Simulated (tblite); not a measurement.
Isomers of C4H11ClSi2. All values are computed: GFN2-xTB (tblite) harmonic vibrations without scaling, gas phase. Errors from tens to a few hundred cm⁻¹ against measured bands are possible. Modes of hydrogen on silicon can be 10 to 20 % off. One conformer each.

Electronic energies: GFN2-xTB at the same geometries; isomer energies are rough at this level and their order can be wrong.

| SMILES | electronic energy, lowest = 0 (kcal/mol) |
| --- | --- |
| C[Si@H]1C[Si@@H](CCl)C1 | 36.7 |
| C=CC[SiH2][SiH2]CCl | 38.0 |
| ClC[Si@@H]1CCC[SiH2]1 | 19.8 |
| C=C(C)[Si@H](Cl)C[SiH3] | 0.0 |
| C[Si@H]1C[Si@H](CCl)C1 | 36.6 |

How do GFN2-xTB zero-point energies change the relative energies?

| SMILES | ZPE (kcal/mol) | of it from modes above 1550 cm⁻¹ | electronic (kcal/mol) | with ZPE, lowest = 0 (kcal/mol) | lowest mode (cm⁻¹) | rings |
| --- | --- | --- | --- | --- | --- | --- |
| C=C(C)[Si@H](Cl)C[SiH3] | 81.6 | 45.5 | 0.0 | 0.0 | 24 | 0 |
| ClC[Si@@H]1CCC[SiH2]1 | 85.1 | 43.4 | 19.8 | 23.2 | 46 | 1 |
| C[Si@H]1C[Si@H](CCl)C1 | 84.5 | 45.3 | 36.6 | 39.5 | 24 | 1 |
| C[Si@H]1C[Si@@H](CCl)C1 | 84.4 | 45.3 | 36.7 | 39.6 | 28 | 1 |
| C=CC[SiH2][SiH2]CCl | 81.2 | 45.3 | 38.0 | 37.5 | 13 | 0 |

The zero-point energies span 3.9 kcal/mol, from `C=CC[SiH2][SiH2]CCl` to `ClC[Si@@H]1CCC[SiH2]1`. The lowest isomer stays, but the order above it changes.

Timing: 5 timed runs behind this (GFN2-xTB harmonic vibrations; inputs of 18 atoms) needed 0.68 to 0.88 s of wall time each (median 0.7 s), on one thread of Arm Neoverse V1 or Arm Neoverse V2. The hosts were shared with other jobs, which can slow a run.
